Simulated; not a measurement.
The numbers below are computed, except where a source is named.
Hs3+, configuration [Rn] 5f14 6d4 7s1. Level of theory: non-relativistic Kohn-Sham, LDA (Slater exchange, Perdew-Wang correlation), spin-polarised, spherical densities, point nucleus; open shells are filled with parallel spins first (spin-orbit coupling, left out, can overturn this in heavy ions); relativity is left out, which matters for an element this heavy (a radial shooting solver on a logarithmic mesh with Libxc functionals).

Local quantities along the radius. ELF = 1/(1 + alpha^2) is the electron localisation function; alpha = (tau - tau_W)/tau_unif compares the Pauli kinetic energy density with that of the uniform gas (summed over spins).

r (bohr)     ELF    alpha
0.0007442  0.999  0.02588
0.001017   0.999  0.02800
0.001389   0.999  0.03121
0.001898   0.999  0.03619
0.002592   0.998  0.04434
0.00357    0.997  0.05902
0.004877   0.993  0.08644
0.006663   0.980   0.1445
0.009103   0.926   0.2825
0.01244    0.720   0.6239
0.01713    0.395    1.239
0.0234     0.375    1.291
0.03196    0.617   0.7884
0.04367    0.687   0.6751
0.05965    0.464    1.076
0.0815     0.450    1.105
0.1122     0.656   0.7246
0.1533     0.425    1.163
0.2095     0.510   0.9792
0.2862     0.699   0.6569
0.3909     0.259    1.692
0.5341     0.632   0.7637
0.7355     0.600   0.8171
1.005      0.367    1.313
1.373      0.607   0.8047
1.875      0.520   0.9615
2.562      0.339    1.397
3.5        0.375    1.291
4.82       0.281    1.600
6.585      0.047    4.500

On this mesh the ELF has minima near r = 0.020, 0.070, 0.18, 0.39, 1.0 bohr, which separate the shells, and maxima near 0.037 (0.69), 0.11 (0.66), 0.29 (0.70), 0.63 (0.71), 1.6 (0.62), 3.5 (0.38).

Run time: the run behind this took 0.3 s of wall time on one thread (processor not recorded).
